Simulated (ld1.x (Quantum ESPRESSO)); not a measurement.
## Scattering properties, PAW potential for Cs

* Element: caesium
* Generator: ld1.x (Quantum ESPRESSO) 7.5
* Type: PAW
* Functional: BLYP
* Relativity: scalar-relativistic
* Frozen core: [Kr] 4d10
* Valence charge: 9
* Reference configuration: 5s2 5p6 5d0 6s0.75 6p0.25
* Partial waves: 5s (bound): rcut 2.25, rcutus 2.40 bohr; 6s (bound): rcut 2.25, rcutus 2.40 bohr; 5p (bound): rcut 3.20, rcutus 4.15 bohr; 6p (bound): rcut 3.20, rcutus 4.15 bohr; 5d (bound, empty): rcut 3.52, rcutus 3.74 bohr; 5d channel at 0.3 Ry: rcut 3.52, rcutus 3.74 bohr
* Local potential: all-electron potential smoothed inside 3.50 bohr (lloc = -1)
* Core correction: Bessel-smoothed model core, default radius (core density twice the valence density)
* Augmentation charge: PSQ, inside the norm-conserving radii

The phase is arctan(r·u′/u) with u = r·R(r), unwrapped; energies in Ry, scanned from -4 to 5 Ry. A pole is an energy at which the radial function vanishes at the test radius. The pseudo phase is shifted by a multiple of π to meet the all-electron one at the reference energy, and phase errors are pseudo minus all-electron; the curves can meet again beyond the range given. Levels narrower than the energy grid can be missing from the lists of poles. n/a: not evaluated, since a narrow level or a reset projector energy made the automatic matching unsafe.

```
channel  radius (bohr)  reference energy (Ry)  poles, all-electron  poles, pseudo  unbroken range about the reference energy with phases within 0.05 rad  phase error 1 Ry above the reference energy (rad)
      s           4.48                  -0.16           0.73, 3.97     0.73, 3.77                                                                    n/a                                                n/a
      p           4.48                  -0.06    -0.96, 1.33, 4.74    -0.97, 0.57                                                            -1.0 to 0.1                                             -0.468
      d           4.48                  -0.04           0.32, 2.52     0.32, 2.67                                                              below 1.1                                             +0.007
```

The ghost test of this file was not conclusive. Its overlap operator is not positive definite in a basis up to 400 Ry (lowest eigenvalue p -0.13), so the file is unfit for use: the generalised eigenproblem breaks down once the basis is large enough, and its test numbers describe a broken file.

Phases in the p channel:

| E (Ry) | all-electron | pseudo |
| --- | --- | --- |
| -4.00 | 1.455 | 1.447 |
| -3.76 | 1.451 | 1.442 |
| -3.52 | 1.447 | 1.438 |
| -3.28 | 1.442 | 1.432 |
| -3.04 | 1.436 | 1.426 |
| -2.80 | 1.430 | 1.419 |
| -2.56 | 1.422 | 1.411 |
| -2.32 | 1.413 | 1.401 |
| -2.08 | 1.402 | 1.389 |
| -1.84 | 1.388 | 1.373 |
| -1.60 | 1.369 | 1.353 |
| -1.36 | 1.336 | 1.318 |
| -1.12 | 1.212 | 1.186 |
| -0.88 | -1.718 | -1.729 |
| -0.64 | -1.818 | -1.832 |
| -0.40 | -1.900 | -1.911 |
| -0.16 | -2.041 | -2.044 |
| 0.08 | -2.420 | -2.447 |
| 0.32 | -3.600 | -4.083 |
| 0.56 | -4.324 | -4.701 |
| 0.80 | -4.540 | -4.935 |
| 1.04 | -4.639 | -5.193 |
| 1.28 | -4.701 | -5.727 |
| 1.52 | -4.749 | -6.688 |
| 1.76 | -4.793 | -7.242 |
| 2.00 | -4.844 | -7.465 |
| 2.24 | -4.916 | -7.577 |
| 2.48 | -5.052 | -7.644 |
| 2.72 | -5.469 | -7.689 |
| 2.96 | -6.890 | -7.722 |
| 3.20 | -7.487 | -7.746 |
| 3.44 | -7.651 | -7.766 |
| 3.68 | -7.726 | -7.782 |
| 3.92 | -7.771 | -7.795 |
| 4.16 | -7.802 | -7.806 |
| 4.40 | -7.826 | -7.816 |
| 4.64 | -7.846 | -7.825 |
| 4.88 | -7.865 | -7.833 |

Cost: the run behind this took 1.8 s on one thread (processor not recorded).
